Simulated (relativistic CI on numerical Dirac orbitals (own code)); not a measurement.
Level scheme of Pm XII

Computed by Dirac-Coulomb-Breit CI, orbitals from a KLI potential per configuration, model QED (radiative potential, 1s self-energy scaled to tabulated hydrogen-like ionisation energies), unscaled Slater integrals (own radial code, finite nucleus).

CI space (outside the closed core [Kr]): 4d¹⁰4f²5s², 4d¹⁰4f5s²5p, 4d¹⁰4f²5s5p, 4d¹⁰4f⁴, 4d¹⁰4f³5s, 4d¹⁰4f5s5p², 4d¹⁰4f³5p, 4d¹⁰4f²5s5d, 4d¹⁰5s²5p5d, 4d¹⁰4f5s²5d, 4d¹⁰5s²5p6s, 4d¹⁰4f³5d, 4d¹⁰4f²5s5f, 4d¹⁰4f²5p5d, 4d¹⁰4f5s²6s, 4d¹⁰4f²5s5g, 4d⁹4f³5s², 4d¹⁰4f³6s, 4d¹⁰4f5s5d², 4d¹⁰4f5s5p5f, 4d¹⁰4f5s²5f, 4d¹⁰4f5s²6p, 4d¹⁰5s²5p5g, 4d¹⁰4f²5p6s, 4d¹⁰4f³5f, 4d¹⁰4f²5s6s, 4d¹⁰5s²5p², 4d¹⁰5s5p³, 4d¹⁰5s5p²5d, 4d¹⁰5s5p²5f, 4d¹⁰4f²5p², 4d¹⁰4f5p³, 4d¹⁰4f5p²5d, 4d¹⁰5s²5d², 4d¹⁰5s5p5d², 4d¹⁰5s5d³, 4d¹⁰5s5d²5f, 4d¹⁰4f5s5p5d, 4d¹⁰4f5p5d², 4d¹⁰4f5p5d5f, 4d¹⁰4f²5d², 4d¹⁰4f5d³, 4d¹⁰5s²5p5f, 4d¹⁰5s5p5d5f, 4d¹⁰5s5p5f², 4d¹⁰4f5s5p6s, 4d¹⁰5s5p²6s, 4d¹⁰4f5p²6s, 4d¹⁰4f5p5d6s, 4d¹⁰5s5p5d6s, 4d¹⁰4f5p5f6s, 4d¹⁰5s²5f², 4d¹⁰5s5d5f², 4d¹⁰5s5f³, 4d¹⁰5s²5d6s, 4d¹⁰5s5d²6s, 4d¹⁰5s5d5f6s. Double excitations out of closed p, d and f shells are left out; levels of such configurations are missing from the list, as are those of other unlisted configurations, and high levels can miss mixing partners. Some configurations lack a partner that the ground configuration has and come out too high, among them 4d⁹4f³5s², 4d¹⁰4f5s²5f, 4d¹⁰4f5s²6p, 4d¹⁰4f5s²6s.

The lowest level is 4d¹⁰4f²5s² ³H4, with 95 % of that term; Hund's rules for 4d¹⁰4f²5s² give ³H with J = 4, in agreement.

```tsv
No.	Configuration	Term	J	E (cm⁻¹)	%	Lifetime (s)	jj configuration (%)
1	4d¹⁰4f²5s²	³H	4	0.0	95		4f5/2^2 (87)
2	4d¹⁰4f²5s²	³H	5	3629.8	98	8.17e-01	4f5/2 4f7/2 (98)
3	4d¹⁰4f²5s²	³H	6	7369.5	98	8.54e-01	4f7/2^2 (80)
4	4d¹⁰4f²5s²	³F	2	9100.6	96		4f5/2^2 (66)
5	4d¹⁰4f²5s²	³F	3	11452.7	98	2.73e+00	4f5/2 4f7/2 (98)
6	4d¹⁰4f²5s²	³F	4	11521.5	49	7.53e-01	4f5/2 4f7/2 (87)
7	4d¹⁰4f²5s²	¹G	4	16481.4	48	2.76e-01	4f7/2^2 (96)
8	4d¹⁰4f²5s²	¹D	2	31397.5	88	1.05e-01	4f5/2 4f7/2 (37)
9	4d¹⁰4f²5s²	¹I	6	37744.9	98	2.03e-01	4f5/2 4f7/2 (80)
10	4d¹⁰4f²5s²	³P	0	38573.0	97	2.77e+00	4f5/2^2 (65)
11	4d¹⁰4f²5s²	³P	1	39696.2	98	7.01e-01	4f5/2 4f7/2 (98)
12	4d¹⁰4f²5s²	³P	2	41626.9	90	2.35e-01	4f7/2^2 (61)
13	4d¹⁰4f5s²5p	³G	3	53539.3	61	1.16e-01	4f5/2 5p1/2 (96)
14	4d¹⁰4f5s²5p	³F	2	57894.1	64	6.61e-02	4f5/2 5p1/2 (93)
15	4d¹⁰4f5s²5p	³F	3	60146.5	42	8.47e-02	4f7/2 5p1/2 (94)
16	4d¹⁰4f5s²5p	³G	4	62635.3	41	4.40e-02	4f7/2 5p1/2 (95)
17	4d¹⁰4f²5s²	¹S	0	84475.3	95	1.61e-02	4f7/2^2 (65)
18	4d¹⁰4f5s²5p	³G	3	97733.6	33	9.88e-04	4f5/2 5p3/2 (92)
19	4d¹⁰4f5s²5p	³F	4	102508.8	52	8.89e-04	4f7/2 5p3/2 (58)
20	4d¹⁰4f5s²5p	³D	2	106346.0	50	8.07e-04	4f5/2 5p3/2 (94)
21	4d¹⁰4f5s²5p	³D	3	108580.6	61	8.45e-04	4f7/2 5p3/2 (89)
22	4d¹⁰4f5s²5p	³G	5	109479.8	98	8.57e-04	4f7/2 5p3/2 (98)
23	4d¹⁰4f5s²5p	³D	1	112248.6	97	7.82e-04	4f5/2 5p3/2 (97)
24	4d¹⁰4f5s²5p	¹G	4	114846.4	78	7.28e-04	4f5/2 5p3/2 (58)
25	4d¹⁰4f³5s	⁵I°	4	119831.2	98	7.69e-06	4f5/2^3 5s (57)
26	4d¹⁰4f5s²5p	¹D	2	120806.3	62	6.82e-04	4f7/2 5p3/2 (95)
27	4d¹⁰4f³5s	⁵I°	5	121389.5	98	8.63e-06	4f5/2^2 4f7/2 5s (65)
28	4d¹⁰4f³5s	⁵I°	6	123258.1	99	1.43e-05	4f5/2^2 4f7/2 5s (62)
29	4d¹⁰4f³5s	⁵I°	7	125371.7	99	4.07e-05	4f5/2 4f7/2^2 5s (76)
30	4d¹⁰4f³5s	⁵I°	8	127672.2	99	2.05e+00	4f7/2^3 5s (53)
31	4d¹⁰4f³5s	³I°	5	136735.8	94	1.46e-06	4f5/2^2 4f7/2 5s (46)
32	4d¹⁰4f³5s	⁵F°	1	139422.3	96	6.41e-07	4f5/2^2 4f7/2 5s (44)
33	4d¹⁰4f³5s	³I°	6	140063.3	96	2.62e-06	4f5/2 4f7/2^2 5s (52)
34	4d¹⁰4f³5s	⁵F°	2	140125.9	96	1.01e-06	4f5/2^2 4f7/2 5s (56)
35	4d¹⁰4f³5s	⁵F°	3	141112.9	97	1.67e-06	4f5/2^2 4f7/2 5s (61)
36	4d¹⁰4f³5s	⁵S°	2	141581.1	96	2.06e-06	4f5/2^2 4f7/2 5s (48)
37	4d¹⁰4f³5s	⁵F°	4	142110.5	89	1.04e-06	4f5/2^2 4f7/2 5s (47)
38	4d¹⁰4f³5s	⁵F°	5	142893.8	75	4.51e-07	4f5/2^2 4f7/2 5s (48)
39	4d¹⁰4f³5s	³I°	7	143482.4	98	7.17e-06	4f5/2 4f7/2^2 5s (49)
40	4d¹⁰4f³5s	³H°	4	143623.6	51	3.41e-08	4f5/2^2 5s 5p1/2 (32)
41	4d¹⁰4f²5s5p	⁵I°	4	144518.1	35	3.19e-08	4f5/2^2 5s 5p1/2 (52)
42	4d¹⁰4f³5s	³H°	5	145385.2	69	2.12e-07	4f5/2 4f7/2^2 5s (66)
43	4d¹⁰4f³5s	³H°	6	147553.1	88	1.83e-07	4f5/2 4f7/2^2 5s (70)
44	4d¹⁰5s²5p²	³P	0	148035.8	82	3.10e-03	5p1/2^2 (93)
45	4d¹⁰4f²5s5p	⁵I°	5	148054.5	45	1.48e-08	4f5/2 4f7/2 5s 5p1/2 (72)
```

Energies count from the lowest computed level; ° marks odd parity; lifetimes are radiative, by E1, M1, E2, M2, E3 decay to levels of this space only; some are left blank where a channel outside the calculation adds to the decay or the decay crosses a small, uncertain gap. Filled j subshells are mostly left out of the jj labels.

The mean weight of the leading LS term, summed over parents, in these 45 levels is 80 %, and that of the leading jj configuration (from the same eigenvectors) 72 %.

At this charge transitions that keep the count of f electrons are usually good to a few per cent. Terms inside the open d or f shell come out 10 to 20 % too wide with unscaled integrals. Levels and lines within the n = 5 or 6 shells can be off by up to 10 % or somewhat more, and those that change n by about 2 %, since core polarisation is missing. Levels that differ in their count of f electrons can be misplaced by several ten thousand cm⁻¹, since the correlation energy of f electrons is missing or only estimated; rates across such gaps can be off by orders of magnitude.

Landé's interval rule says that E(J) − E(J−1) = AJ with one A. For the ground term the intervals give A = 726.0, 623.3 cm⁻¹ for J = 5, 6; the multiplet is regular.

LS names give the leading component of a level, which can be under half, so a name can repeat, a term be missing and a line seem to break the LS rules.

Time and hardware: the calculation behind this took 15 s (wall time) on one thread of Arm Neoverse V1. The host was shared with other jobs.
